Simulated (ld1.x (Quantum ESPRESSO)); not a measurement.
# aluminium PAW: all-electron and pseudo phase curves

- Element: aluminium (Al)
- Generator: ld1.x (Quantum ESPRESSO) 7.5
- Type: PAW
- Functional: PBEsol
- Relativity: scalar-relativistic
- Frozen core: [Ne]
- Valence charge: 3
- Reference configuration: 3s1 3p0 (charge +2)
- Partial waves: 3s (bound): rcut 1.25, rcutus 1.60 bohr; 3s channel at -1.4 Ry: rcut 1.25, rcutus 1.60 bohr; 3p (bound, empty): rcut 1.35, rcutus 1.60 bohr; 3p channel at 0.05 Ry: rcut 1.35, rcutus 1.60 bohr; 3d channel at 0.4 Ry: rcut 1.30, rcutus 1.50 bohr; 3d channel at 3.15 Ry: rcut 1.30, rcutus 1.50 bohr
- Local potential: all-electron potential smoothed inside 1.15 bohr (lloc = -1)
- Core correction: Bessel-smoothed model core inside 0.75 bohr
- Augmentation charge: BESSEL, radius 1.10 bohr

The phase is arctan(r·u′/u) with u = r·R(r), unwrapped; energies in Ry, scanned from -4 to 5 Ry. A pole is an energy at which the radial function vanishes at the test radius. The pseudo phase is shifted by a multiple of π to meet the all-electron one at the reference energy, and phase errors are pseudo minus all-electron; the curves can meet again beyond the range given. Levels narrower than the energy grid can be missing from the lists of poles.

```csv
channel,radius (bohr),reference energy (Ry),"poles, all-electron","poles, pseudo",unbroken range about the reference energy with phases within 0.05 rad,phase error 1 Ry above the reference energy (rad)
s,1.74,-1.74,3.91,3.98,the whole range,-0.000
p,1.74,-1.26,4.60,"-3.48, 4.88",above -3.3,+0.000
d,1.74,0.40,4.09,4.09,the whole range,+0.000
```

Note: ghost states, extra bound levels that the all-electron valence spectrum of the same l lacks: s at -85.8 eV, p at -47.2 eV. A true bound ghost makes a file unfit for plane-wave use.

Phases in the p channel:

| E (Ry) | all-electron | pseudo |
| --- | --- | --- |
| -4.00 | 1.224 | 4.322 |
| -3.76 | 1.206 | 4.278 |
| -3.52 | 1.186 | 3.013 |
| -3.28 | 1.163 | 1.206 |
| -3.04 | 1.137 | 1.153 |
| -2.80 | 1.107 | 1.115 |
| -2.56 | 1.072 | 1.076 |
| -2.32 | 1.031 | 1.033 |
| -2.08 | 0.981 | 0.982 |
| -1.84 | 0.920 | 0.920 |
| -1.60 | 0.844 | 0.844 |
| -1.36 | 0.747 | 0.747 |
| -1.12 | 0.622 | 0.622 |
| -0.88 | 0.461 | 0.461 |
| -0.64 | 0.257 | 0.257 |
| -0.40 | 0.014 | 0.014 |
| -0.16 | -0.247 | -0.247 |
| 0.08 | -0.494 | -0.494 |
| 0.32 | -0.704 | -0.704 |
| 0.56 | -0.871 | -0.871 |
| 0.80 | -1.001 | -1.000 |
| 1.04 | -1.101 | -1.100 |
| 1.28 | -1.181 | -1.179 |
| 1.52 | -1.244 | -1.242 |
| 1.76 | -1.296 | -1.293 |
| 2.00 | -1.339 | -1.336 |
| 2.24 | -1.375 | -1.371 |
| 2.48 | -1.406 | -1.402 |
| 2.72 | -1.433 | -1.428 |
| 2.96 | -1.457 | -1.451 |
| 3.20 | -1.478 | -1.472 |
| 3.44 | -1.497 | -1.490 |
| 3.68 | -1.515 | -1.506 |
| 3.92 | -1.531 | -1.522 |
| 4.16 | -1.546 | -1.535 |
| 4.40 | -1.560 | -1.548 |
| 4.64 | -1.573 | -1.560 |
| 4.88 | -1.585 | -1.571 |

The run behind this took 1.1 s of wall time on one thread (processor not recorded).
